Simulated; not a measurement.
Coulomb parameter of the 6d shell of neutral seaborgium in the model configuration [Rn] 5f14 6d5 7s1, as a second difference U = [E(n + 0.25) + E(n - 0.25) - 2 E(n)] / (0.25)^2 with all orbitals relaxed. "Bare": the charge of the atom changes with n. "Screened": the 7s shell takes up the change at fixed total charge, which measures U(6d,6d) + U(7s,7s) - 2 U(6d,7s). Calculated with a radial shooting solver on a logarithmic mesh with Libxc functionals: Dirac Kohn-Sham, LDA (Slater exchange, Perdew-Wang correlation), spin-unpolarised, spherical densities, point nucleus; open shells are shared between the two j in proportion to 2j + 1.

| case | configuration | E - E(n) (eV) |
|---|---|---|
| start | [Rn] 5f14 6d5 7s1 | 0.000 |
| bare +0.25 | [Rn] 5f14 6d5.25 7s1 | -0.649 |
| bare -0.25 | [Rn] 5f14 6d4.75 7s1 | 1.073 |
| screened +0.25 | [Rn] 5f14 6d5.25 7s0.75 | 0.857 |
| screened -0.25 | [Rn] 5f14 6d4.75 7s1.25 | -0.844 |

U(bare) = 6.792 eV, U(screened by 7s) = 0.207 eV. The step up makes a negative ion, whose loosely bound charge lowers the bare value.

Run times: 5 timed runs behind this needed 0.25 to 0.28 s of wall time each (median 0.26 s), on one thread (processor not recorded).
